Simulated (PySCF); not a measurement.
Broadened absorption spectrum of C5H8O2

C₅H₈O₂.
InChI=1S/C5H8O2/c1-3-5(6)7-4-2/h3H,1,4H2,2H3

Computed, not measured: TDDFT PBE0/def2-SVPD, vertical, gas phase, core orbitals frozen in the response (PySCF 2.14.0, density-fitted response routines). Geometry: PBE0-D3(BJ)/def2-SVP, one conformer, isolated molecule. Torsions of this conformer, `[CH2:1]=[CH:2][C:3](=[O:4])[O:5][CH2:6][CH3:7]`: C1–C2–C3–O4 0°, C2–C3–O5–C6 180°, C3–O5–C6–C7 180°.

Each state is given a Gaussian of 0.5 eV full width at half maximum, with ε(max) = 2.175×10⁸ f / Δν̃ (Δν̃ the width in cm⁻¹). The width is an assumption, not a result. The curve ends short of the highest state used, and states not computed would add to its high-energy end.

```tsv
λ (nm)	ε (L mol⁻¹ cm⁻¹)
161.3	2519
167.4	435
173.4	154
179.5	2199
185.5	12547
191.6	24220
197.7	18424
203.7	6642
209.8	1252
215.8	145
221.9	11
228.0	1
234.0	1
240.1	2
246.1	3
252.2	4
258.2	4
264.3	3
270.4	2
276.4	1
282.5	0
288.5	0
294.6	0
300.7	0
```

Q: Where are the band maxima, and which computed states make them?

A: 193 nm (6.43 eV), ε about 25000, made up of S2 (40%) and S3 (60%) (ε in L mol⁻¹ cm⁻¹; maxima over ε = 5, shares over 10%). At its high-energy end, 7.69 eV, the curve is still rising (ε about 2600, from S6 and S7). The states used: S1 4.87 eV (f 0.0001); S2 6.39 eV (f 0.187); S3 6.46 eV (f 0.274); S4 7.24 eV (f 0.0008); S5 7.67 eV (f 0.0000); S6 7.79 eV (f 0.033); S7 7.97 eV (f 0.033); S8 8.03 eV (f 0.015); S9 8.21 eV (f 0.0001); S10 8.29 eV (f 0.0038).

Q: On this curve, what absorbance would a 10⁻⁴ mol/L sample give at 248 nm over a 1 cm path?

A: 248 nm is 4.999 eV, where ε is about 3.6 L mol⁻¹ cm⁻¹, so A = ε c l ≈ 0.00036 (Beer–Lambert, with the gas-phase spectrum and the assumed width).

Q: Coming from long wavelengths, where does ε first pass 100 L mol⁻¹ cm⁻¹?

A: At about 217 nm (5.72 eV), 0.85 eV above S1.

Q: What would ε be at 6.43 eV, the highest of these maxima, with half the width (0.25 eV)?

A: About 47300 L mol⁻¹ cm⁻¹ against 24600, a factor of about 1.9; a lone state at its own centre would give exactly 2.

All these states lie below the vertical ionisation energy of 10.22 eV (ΔSCF).

Cost: the TDDFT PBE0/def2-SVPD run behind this (15 atoms in its input) took 3.1 min on one thread (processor not recorded).
